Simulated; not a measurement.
Reactions of CH$_{5}$B$_{2}$I, SMILES `BB(C)I`.

Calculated with an electronic-structure code (gas phase, PBE0-D4/def2-TZVP geometries, no zero-point term in ΔE). CBS: MP2 limit from def2 TZ/QZ plus the TZ coupled-cluster correction, frozen cores. This one scheme is used for every species. Functionals use def2-TZVPP. def2 core potentials past Kr. For I, Se, Te outer-core shells are correlated without core-valence functions, which leaves a few kJ/mol of doubt a bond. Scalar relativity is left out up to krypton. One conformer a species, not always the lowest. Close contacts that the SMILES don't draw, and that count in the energies: I···B 2.66 Å in `BB(C)I`.

| reaction | ωB97X-V (kcal/mol) | HF/CBS(def2) (kcal/mol) | PBE-D4 (kcal/mol) | B2PLYP (kcal/mol) |
| --- | --- | --- | --- | --- |
| `BB(C)I` + `C=CS` → `BSC=C` + `CBI` | -25.4 | -28.7 | -22.4 | -26.2 |
| `BB(C)I` + `CC[SeH]` → `B[Se]CC` + `CBI` | -22.8 | -25.3 | -20.3 | -23.7 |
| `BB(C)I` + `N=CO` → `BN=CO` + `CBI` | -25.1 | -28.5 | -23.7 | -26.9 |
| `BB(C)I` + `C[SiH3]` → `BB(C)C[SiH3]` + HI | 16.6 | 15.0 | 20.9 | 19.2 |
| `BB(C)I` + `NC[TeH]` → `BNC[TeH]` + `CBI` | -37.8 | -41.6 | -34.4 | -39.1 |
| `BB(C)I` + `FC([SiH3])S` → `BSC(F)[SiH3]` + `CBI` | -22.3 | -25.8 | -19.1 | -22.9 |
| `BB(C)I` + `CNC` → `BN(C)C` + `CBI` | -38.3 | -41.1 | -34.5 | -39.2 |

Question: Give the CCSD(T)/CBS values in the same order. (Best estimate.)

Answer: The calculation gave: -25.2, -23.6, -23.9, 19.3, -37.4, -21.9, -38.2 kcal/mol.

Largest T1 diagnostic: 0.015, for `BN=CO`.

Wall times of runs on species here (2 to 15 atoms): PBE-D4/def2-TZVPP single point (17 runs), 0.4 to 6.5 s each; wB97X-V/def2-TZVPP single point (17 runs), 0.9 to 17 s each; PBE0-D4/def2-TZVP relaxation (17 runs), 2 s to 1.9 min each; PBE0-D4/def2-TZVP vibrational analysis (14 runs), 3.6 s to 5 min each. They ran on 2 to 4 threads of various AMD EPYC, Arm Neoverse and Intel Xeon processors (where recorded). Some hosts were shared with other jobs. The program was a development build.
